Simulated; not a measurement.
Born–Oppenheimer molecular dynamics of F2H7NSi (11 atoms, charge 0, multiplicity 1). It starts from a rough guess of a transition structure, not a stationary point.

Method: UKS B3LYP-D4/STO-3G.

| Item | Value |
| --- | --- |
| ensemble | NVE (velocity Verlet) |
| time step | 0.5 fs |
| steps asked | 150 |
| starting velocities drawn for | 100 K |
| seed | 317222 |

Frames 5 fs apart, positions in Å.

Velocities at 0 fs (Å/ps):

```
Si 1.18 1.16 -0.85
F -0.35 -1.20 -1.70
H -2.94 22.92 12.35
H 5.02 -3.28 15.83
H -3.53 -5.25 -1.13
H 6.82 -0.01 2.09
N -2.17 -2.44 1.84
H -14.37 -5.73 6.57
F 1.98 1.00 -0.77
H -10.95 3.13 4.37
H -13.68 -6.36 4.65
```

```xyz
11
Properties=species:S:1:pos:R:3 time_fs=0 energy_less_start_eV=0.000 T=100
Si -0.887 -0.711 -0.642
F 0.662 0.212 -1.515
H -0.038 -1.860 -0.909
H -1.997 -1.324 0.143
H -1.593 0.291 -1.421
H 1.086 0.787 0.780
N -0.087 0.228 1.082
H 1.516 0.745 -0.866
F 2.033 1.159 0.132
H -0.730 0.932 1.408
H 0.035 -0.460 1.808
11
Properties=species:S:1:pos:R:3 time_fs=5 energy_less_start_eV=-0.311 T=366
Si -0.872 -0.694 -0.634
F 0.662 0.208 -1.516
H -0.070 -1.848 -0.915
H -1.915 -1.301 0.178
H -1.649 0.211 -1.474
H 1.136 0.783 0.725
N -0.093 0.213 1.063
H 1.361 0.671 -0.808
F 2.030 1.158 0.128
H -0.813 0.950 1.463
H -0.052 -0.525 1.890
11
Properties=species:S:1:pos:R:3 time_fs=10 energy_less_start_eV=-0.637 T=646
Si -0.841 -0.660 -0.606
F 0.656 0.204 -1.505
H -0.147 -1.927 -1.031
H -1.872 -1.273 0.204
H -1.698 0.040 -1.573
H 1.175 0.795 0.752
N -0.101 0.192 1.020
H 1.339 0.659 -0.772
F 2.002 1.143 0.123
H -0.780 0.850 1.406
H -0.131 -0.484 1.776
11
Properties=species:S:1:pos:R:3 time_fs=15 energy_less_start_eV=-0.643 T=651
Si -0.801 -0.630 -0.574
F 0.642 0.200 -1.483
H -0.311 -1.845 -1.121
H -1.886 -1.233 0.269
H -1.657 -0.131 -1.634
H 1.091 0.761 0.828
N -0.095 0.176 0.951
H 1.445 0.705 -0.835
F 1.960 1.120 0.119
H -0.831 0.904 1.289
H -0.122 -0.621 1.704
11
Properties=species:S:1:pos:R:3 time_fs=20 energy_less_start_eV=-0.461 T=493
Si -0.767 -0.608 -0.554
F 0.627 0.199 -1.456
H -0.348 -1.877 -1.161
H -1.813 -1.103 0.302
H -1.596 -0.144 -1.650
H 1.013 0.689 0.639
N -0.081 0.169 0.900
H 1.427 0.700 -0.836
F 1.911 1.095 0.123
H -0.785 0.859 1.187
H -0.096 -0.586 1.581
11
Properties=species:S:1:pos:R:3 time_fs=25 energy_less_start_eV=-0.464 T=496
Si -0.747 -0.604 -0.563
F 0.613 0.197 -1.436
H -0.274 -1.906 -1.042
H -1.837 -1.031 0.347
H -1.568 0.018 -1.603
H 0.998 0.673 0.636
N -0.056 0.176 0.864
H 1.390 0.687 -0.814
F 1.873 1.074 0.124
H -0.769 0.873 1.230
H -0.044 -0.547 1.656
11
Properties=species:S:1:pos:R:3 time_fs=30 energy_less_start_eV=-0.473 T=504
Si -0.750 -0.616 -0.592
F 0.602 0.194 -1.432
H -0.158 -1.900 -0.838
H -1.882 -1.037 0.276
H -1.563 0.205 -1.495
H 1.052 0.745 0.832
N -0.043 0.188 0.885
H 1.394 0.690 -0.796
F 1.862 1.065 0.120
H -0.709 0.906 1.275
H 0.051 -0.457 1.706
11
Properties=species:S:1:pos:R:3 time_fs=35 energy_less_start_eV=-0.564 T=581
Si -0.769 -0.630 -0.622
F 0.597 0.189 -1.448
H -0.032 -1.936 -0.726
H -1.892 -1.113 0.129
H -1.569 0.301 -1.429
H 1.055 0.768 0.745
N -0.036 0.210 0.958
H 1.308 0.638 -0.748
F 1.887 1.077 0.122
H -0.703 0.939 1.293
H 0.075 -0.474 1.744
11
Properties=species:S:1:pos:R:3 time_fs=40 energy_less_start_eV=-0.552 T=572
Si -0.789 -0.644 -0.639
F 0.596 0.181 -1.477
H -0.004 -1.836 -0.761
H -1.955 -1.264 0.069
H -1.569 0.286 -1.461
H 0.991 0.733 0.711
N -0.047 0.227 1.035
H 1.387 0.654 -0.759
F 1.933 1.098 0.122
H -0.761 0.952 1.379
H 0.017 -0.522 1.802
11
Properties=species:S:1:pos:R:3 time_fs=45 energy_less_start_eV=-0.468 T=500
Si -0.810 -0.650 -0.638
F 0.606 0.179 -1.504
H 0.005 -1.846 -0.931
H -1.901 -1.327 0.049
H -1.601 0.171 -1.557
H 1.083 0.761 0.801
N -0.090 0.226 1.090
H 1.501 0.690 -0.879
F 1.976 1.117 0.117
H -0.761 0.900 1.489
H -0.042 -0.486 1.831
11
Properties=species:S:1:pos:R:3 time_fs=50 energy_less_start_eV=-0.422 T=461
Si -0.820 -0.653 -0.628
F 0.631 0.190 -1.521
H -0.106 -1.861 -1.122
H -1.847 -1.321 0.142
H -1.648 -0.006 -1.648
H 1.142 0.779 0.761
N -0.129 0.218 1.106
H 1.380 0.662 -0.853
F 2.008 1.128 0.110
H -0.813 0.933 1.572
H -0.059 -0.550 1.891
11
Properties=species:S:1:pos:R:3 time_fs=55 energy_less_start_eV=-0.223 T=291
Si -0.822 -0.658 -0.611
F 0.658 0.210 -1.525
H -0.301 -1.821 -1.235
H -1.840 -1.285 0.289
H -1.667 -0.151 -1.670
H 1.106 0.789 0.737
N -0.149 0.209 1.096
H 1.323 0.684 -0.748
F 2.016 1.127 0.101
H -0.806 0.877 1.495
H -0.079 -0.535 1.777
```

Of the whole run (75 fs, mean temperature of the second half 506 K): The conserved energy stayed within 0.43 meV per atom of its start (net change -0.053 meV per atom), so the integration is sound. The kinetic energy rose, since the run started high on the potential surface and went downhill. It ends in pieces (F + FH6NSi + H), so much of that is their flight and rotation, not heat. A run of 0.075 ps of so small a system gives no equilibrium averages. The orbitals were unrestricted but ended closed-shell. Limits of this set-up: minimal basis.

Time of the run: 5.6 min on 1 thread of Arm Neoverse V2, with other jobs on the host, peak memory 0.12 GiB.
